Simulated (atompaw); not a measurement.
**Pseudopotential generation for S (Z = 16): PAW (atompaw), LDA (PW92), scalar-relativistic.**

atompaw 4.2.0.5 input, output lines left out:

```
S 16
LDA-PW scalarrelativistic loggrid 1500 logderivrange -3 5 201
3 3 0 0 0 0
3 1 4
0 0 0
c
c
v
c
v
2
1.60 1.30 1.50 1.55
y
0.8
n
y
0.35
n
y
-0.05
n
bloechl besselshape
3 1 troulliermartins
```

(1) Is a potential produced?

Answers

(1) No. atompaw 4.2.0.5 stopped with "atompaw: The overlap operator has at least one negative eigenvalue!": the overlap operator built from these waves and projectors is not positive definite.

The atompaw run behind this lasted 0.68 s of wall time on one thread (processor not recorded).
